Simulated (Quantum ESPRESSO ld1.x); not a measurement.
All-electron atom: the americium ion Am74+ in [Ar] 3d3. Calculated with ld1.x of Quantum ESPRESSO 7.5: scalar-relativistic Kohn-Sham, LDA (Slater exchange, VWN5 correlation), spin-polarised, spherical densities, point nucleus; open shells are filled with parallel spins first.

Unscreened Slater integrals over Kohn-Sham orbitals (hartree). They are taken over the spin-up orbitals. Empty in this configuration: 4p, 4s.

\begin{tabular}{lr}
integral & value \\ \hline
F0(4p,4p) & 3.3630 \\
F2(4p,4p) & 1.7211 \\
F0(4p,4s) & 3.4187 \\
G1(4p,4s) & 2.2688 \\
F0(4p,3d) & 4.2297 \\
F2(4p,3d) & 1.2885 \\
G1(4p,3d) & 0.41162 \\
G3(4p,3d) & 0.42477 \\
F0(4p,3p) & 4.1490 \\
F2(4p,3p) & 1.3752 \\
G0(4p,3p) & 0.38159 \\
G2(4p,3p) & 0.45472 \\
F0(4s,4s) & 3.4814 \\
F0(4s,3d) & 4.3287 \\
G2(4s,3d) & 0.43734 \\
F0(4s,3p) & 4.2432 \\
G1(4s,3p) & 0.45762 \\
F0(3d,3d) & 7.3344 \\
F2(3d,3d) & 3.7972 \\
F4(3d,3d) & 2.4581 \\
F0(3d,3p) & 6.8265 \\
F2(3d,3p) & 3.2707 \\
G1(3d,3p) & 3.4734 \\
G3(3d,3p) & 2.3333 \\
F0(3p,3p) & 6.5439 \\
F2(3p,3p) & 3.2503 \\
\end{tabular}

Derived for the open shells (J is the average intra-shell exchange parameter used in DFT+U). 3d: Racah B = F2/49 - 5 F4/441 = 0.04962 hartree, C = 35 F4/441 = 0.1951 hartree, C/B = 3.93, F4/F2 = 0.647, J = (F2 + F4)/14 = 0.4468 hartree.

Timing: the run behind this took 0.77 s on one thread (processor not recorded).
